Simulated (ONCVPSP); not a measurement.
# Pseudopotential generation for lutetium: ONCV, LDA (Perdew-Wang 92), scalar-relativistic.

lutetium, optimised norm-conserving Vanderbilt (ONCV), made with ONCVPSP 4.0.1 (LDA (Perdew-Wang 92), scalar-relativistic). Core [Kr] 4d10 4f14, reference 5s2 5p6 5d2 6s1. Waves: 5s+6s: rc 1.60 bohr, ncon 4, nbas 8, qcut 7.3 1/bohr, 2 projectors; 5p: rc 1.75 bohr, ncon 5, nbas 10, qcut 8.7 1/bohr, 2 projectors, debl 2.9 Ha; 5d: rc 2.85 bohr, ncon 5, nbas 9, qcut 6.4 1/bohr, 2 projectors, debl 4 Ha. Local part: polynomial inside 1.40 bohr (lpopt 3, dvloc0 1 Ha). Core correction: none.

All-electron outer shells of the reference configuration (LDA (PZ), scalar-relativistic, ld1.x):

```tsv
shell	level (eV)	outermost node (bohr)	outermost maximum (bohr)
5s	-60.16	0.57	1.04
5p	-30.83	0.61	1.19
4f	-8.82	–	0.47
6s	-4.59	1.42	3.08
5d	-1.49	0.68	1.92
```

Q: Does the generator finish with these settings?

A: Yes, a potential is produced and its reference levels are reproduced.

Q: Estimate the cutoffs (Ha) at which the residual kinetic energy of the hardest occupied pseudo-wave falls to 1 and 0.1 mHa per electron.

A: 25 Ha and 30 Ha.

Q: What does a ghost test show?

A: No bound ghost flagged; GHOST(+) flagged for s at 340.9 eV.

Q: Which valence shell sets the plane-wave cutoff?

A: 5p: 25 Ha for 1 mHa per electron, against 21 Ha for 5s.

Its largest configuration-test error is -5.3 meV (5s2 5p6 5d0 6s2 6p1). 1 of 4 tests not solved or not reliable.

Run time: the ONCVPSP run behind this needed 7.8 s on one thread (processor not recorded).
